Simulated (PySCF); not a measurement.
CdI2, triplet, at the geometry of the source list (a higher spin typed on purpose: for a closed-shell molecule this is an excited state) (core potentials on Cd, I).

The PySCF input:
```python
from pyscf import gto, scf, dft

mol = gto.M(
    atom='''
Cd   -0.00000000   -0.00000000    0.00000000
I    -0.23780000    2.05200000   -1.64280000
I     0.23780000   -2.05200000    1.64280000
''',
    basis='def2-svp',
    ecp={'Cd': 'def2-svp', 'I': 'def2-svp'},
    spin=2,
    verbose=4,
)

mf = dft.UKS(mol)
mf.xc = 'wb97x_v'
mf.kernel()
```

Q: Estimate the <S^2> that WB97X-V/def2-SVP in PySCF returns for this input.

A: 2.016

Q: Predict the nuclear repulsion energy from WB97X-V/def2-SVP.

A: 263.1524 Eh

Q: Give the HOMO energy at the level WB97X-V/def2-SVP.

A: -5.74 eV

Q: What is the computed Mulliken (on the basis functions themselves) charges in atom order (WB97X-V/def2-SVP)?

A: Cd1 0.16, I2 -0.08, I3 -0.08

These values belong to the state on which the SCF converged, which isn't shown to be the lowest.
